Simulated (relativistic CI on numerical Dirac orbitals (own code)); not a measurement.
## Energy levels of Tb48+

Calculated at this level of theory: Dirac-Coulomb-Breit CI, separate exchange-only KLI orbitals for each configuration, QED by a radiative potential, unscaled Slater integrals (own radial code, finite nucleus).

Configurations in the expansion (outside the closed core [Ne]): 3s2 3p5, 3s 3p6, 3s2 3p4 3d, 3s 3p5 3d, 3p6 3d, 3s 3p4 3d2, 3s2 3p3 3d 4p, 3p6 4s, 3s 3p4 3d 4s, 3s2 3p4 4s, 3p6 4p, 3s2 3p4 4p, 3s2 3p4 4d, 3p5 3d 4p, 3s 3p5 4s, 3s2 3p4 4f, 3s 3p5 4p, 3s 3p5 4d, 3s 3p5 4f, 3s2 3p4 5s, 3s2 3p4 5p, 3s2 3p3 4s 4p, 3s2 3p4 5d, 3s2 3p4 5f, 3s2 3p4 5g, 3s 3p4 4s2, 3s 3p5 5s, 3s 3p5 5p, 3s2 3p3 3d2, 3s2 3p2 3d3, 3s 3p3 3d3, 3s2 3p2 3d2 4s, 3s2 3p2 3d2 4p, 3s2 3p2 3d2 4d, 3p5 3d2, 3p4 3d3, 3p4 3d2 4s, 3p4 3d2 4p, 3p4 3d2 4d, 3s2 3p3 3d 4s, 3s 3p3 3d2 4s, 3s2 3p2 3d 4s2, 3s2 3p2 3d 4s 4p, 3s2 3p2 3d 4s 4d, 3p5 3d 4s, 3p4 3d 4s2, 3p4 3d 4s 4p, 3p4 3d 4s 4d, 3s2 3p3 4s2, 3s 3p3 3d 4s2, 3s2 3p2 4s2 4p, 3s2 3p2 4s2 4d, 3s2 3p3 4p2, 3s2 3p2 3d 4p2, 3s 3p3 3d 4p2, 3s2 3p2 4s 4p2, 3s2 3p2 4p3, 3s2 3p2 4p2 4d. Double excitations out of closed p, d and f shells are left out; levels of such configurations are missing from the list, as are those of other unlisted configurations, and high levels can miss mixing partners. These lack a partner that the ground configuration has and come out too high: 3s2 3p4 4f, 3s 3p5 4p, 3s 3p5 4d, 3s 3p5 4f, 3s2 3p4 5s.

The lowest level is 3s2 3p5 2P°_3/2, with 99 % of that term; Hund's rules for 3s2 3p5 give 2P° with J = 3/2, in agreement.

```tsv
No.	Configuration	Term	J	E (eV)	%	Next component (%)	Lifetime (s)
1	3s2 3p5	2P°	3/2	0.000	99	1 3s2 3p3 3d2 2P°	
2	3s2 3p5	2P°	1/2	186.931	98	1 3s2 3p3 3d2 2P°	1.63e-08
3	3s2 3p4 3d	4D	3/2	199.480	37	34 2D	6.09e-10
4	3s2 3p4 3d	4D	5/2	203.972	42	20 2F	6.99e-10
5	3s2 3p4 3d	4P	1/2	204.844	47	28 2P	9.75e-11
6	3s2 3p4 3d	2F	7/2	208.287	33	31 4F	2.55e-03
7	3s2 3p4 3d	2D	3/2	224.010	60	19 4F	3.40e-09
8	3s2 3p4 3d	2F	7/2	243.789	46	43 4D	2.62e-06
9	3s2 3p4 3d	4F	9/2	246.067	69	31 2G	3.07e-06
10	3s2 3p4 3d	2P	1/2	249.350	53	24 2S	4.04e-11
11	3s2 3p4 3d	2D	5/2	270.427	53	22 4P	2.90e-07
12	3s2 3p4 3d	2D	3/2	275.751	35	34 2P	3.51e-12
13	3s2 3p4 3d	2D	5/2	279.066	48	19 2F	2.59e-12
14	3s 3p6	2S	1/2	347.403	70	14 3s2 3p4 3d 4P	1.76e-12
15	3s2 3p4 3d	4D	1/2	376.393	78	15 2P	5.40e-11
16	3s2 3p4 3d	4D	3/2	385.611	34	29 4F	8.13e-10
17	3s2 3p4 3d	4F	5/2	393.521	47	36 2F	1.93e-11
18	3s2 3p4 3d	2G	7/2	394.782	59	25 2F	3.32e-08
19	3s2 3p3 3d2	4F°	3/2	410.981	29	24 2D°	9.37e-11
20	3s2 3p3 3d2	4F°	5/2	415.401	25	20 4G°	9.36e-11
21	3s2 3p3 3d2	4D°	1/2	415.676	45	23 6F°	4.65e-11
22	3s2 3p3 3d2	2G°	7/2	418.097	21	19 2F°	2.28e-10
23	3s2 3p4 3d	2D	5/2	422.861	54	24 2F	6.55e-13
24	3s2 3p4 3d	2P	3/2	423.934	51	25 4P	6.98e-13
25	3s2 3p4 3d	4D	7/2	424.952	42	39 4F	1.66e-08
26	3s2 3p4 3d	2S	1/2	428.558	32	28 2P	3.51e-13
27	3s2 3p4 3d	2P	3/2	433.050	48	18 2D	1.56e-11
28	3s2 3p3 3d2	4P°	3/2	435.602	18	16 2P°	1.04e-10
29	3s2 3p4 3d	2F	5/2	436.418	46	22 4P	3.12e-09
30	3s2 3p4 3d	2G	9/2	436.429	68	30 4F	3.13e-08
31	3s2 3p4 3d	2D	5/2	442.636	52	26 4P	1.38e-10
32	3s2 3p4 3d	2F	7/2	450.062	76	12 4F	2.61e-08
33	3s2 3p3 3d2	4G°	9/2	453.809	32	22 6F°	1.34e-10
34	3s2 3p3 3d2	2F°	7/2	456.911	24	19 4F°	4.55e-11
35	3s2 3p3 3d2	4D°	3/2	462.275	30	14 2D°	1.47e-11
36	3s2 3p3 3d2	4P°	1/2	462.732	48	20 2S°	1.93e-11
37	3s2 3p3 3d2	2F°	5/2	464.101	23	20 4D°	1.03e-11
38	3s2 3p3 3d2	6P°	5/2	466.391	25	24 4D°	1.46e-10
39	3s2 3p3 3d2	4G°	11/2	467.294	39	29 2H°	3.13e-09
40	3s2 3p3 3d2	2F°	7/2	470.044	25	20 4D°	1.90e-11
41	3s2 3p4 3d	2D	3/2	470.123	67	12 2P	1.96e-12
42	3s2 3p4 3d	2P	1/2	480.231	68	26 2S	1.14e-12
43	3s2 3p3 3d2	4F°	7/2	480.658	18	17 2G°	3.43e-12
44	3s2 3p3 3d2	2D°	5/2	481.958	26	21 4F°	3.79e-12
45	3s2 3p3 3d2	2P°	3/2	484.604	26	20 4F°	3.96e-12
46	3s2 3p3 3d2	2G°	9/2	490.310	37	28 2H°	2.54e-12
47	3s2 3p3 3d2	4F°	3/2	492.488	26	22 2D°	3.45e-12
48	3s2 3p3 3d2	2F°	5/2	497.820	35	25 2D°	3.75e-12
49	3s2 3p3 3d2	2P°	1/2	498.442	42	35 4D°	4.21e-12
50	3s2 3p3 3d2	2F°	5/2	511.724	25	22 2D°	9.11e-12
51	3s2 3p3 3d2	4G°	11/2	511.892	32	31 2H°	8.26e-12
52	3s2 3p3 3d2	2F°	7/2	516.789	27	26 4D°	8.99e-12
53	3s2 3p3 3d2	4F°	9/2	518.134	36	21 2G°	3.52e-12
54	3s 3p5 3d	4P°	1/2	527.885	41	23 3s2 3p3 3d2 2P°	3.15e-12
55	3s 3p5 3d	4P°	1/2	530.657	35	22 3s2 3p3 3d2 2P°	2.72e-12
56	3s2 3p3 3d2	2F°	7/2	540.295	19	17 2G°	2.36e-12
57	3s 3p5 3d	4P°	3/2	541.800	54	21 4D°	2.18e-12
58	3s2 3p3 3d2	2D°	5/2	544.854	20	19 2F°	2.99e-12
59	3s2 3p3 3d2	2P°	3/2	546.073	27	20 2D°	4.74e-12
60	3s 3p5 3d	4D°	5/2	551.412	34	26 4F°	1.64e-12
61	3s 3p5 3d	4F°	7/2	551.732	33	32 2F°	1.70e-12
62	3s2 3p3 3d2	2P°	3/2	555.648	23	23 2D°	1.75e-12
63	3s 3p5 3d	2P°	1/2	564.433	34	17 4D°	2.18e-12
64	3s 3p5 3d	2D°	3/2	568.339	26	17 4F°	1.62e-12
65	3s 3p5 3d	2F°	5/2	570.318	44	14 4F°	1.16e-12
66	3s 3p5 3d	4F°	9/2	579.967	85	7 3s2 3p3 3d2 4F°	2.57e-12
67	3s 3p5 3d	2D°	5/2	594.191	36	33 4P°	1.96e-12
68	3s2 3p3 3d2	6F°	3/2	594.856	25	20 4F°	1.18e-12
69	3s2 3p3 3d2	4G°	5/2	596.134	26	23 4F°	1.74e-12
70	3s 3p5 3d	4D°	7/2	596.859	50	27 2F°	2.38e-12
```

Energies count from the lowest computed level; ° marks odd parity; lifetimes are radiative, by E1, M1, E2, M2, E3 decay to levels of this space only.

The mean weight of the leading LS term, summed over parents, in these 70 levels is 42 %, and that of the leading jj configuration (from the same eigenvectors) 87 %, so jj coupling describes them better and the LS labels are nominal.

At this charge energies of transitions that change n are usually good to better than 1 %, and those within a shell (Δn = 0) to a few per cent.

LS names give the leading component of a level, which can be under half, so a name can repeat, a term be missing and a line seem to break the LS rules.

The calculation behind this took 12 s (wall time) on one thread of Arm Neoverse V2. The host was shared with other jobs, which can slow a run.
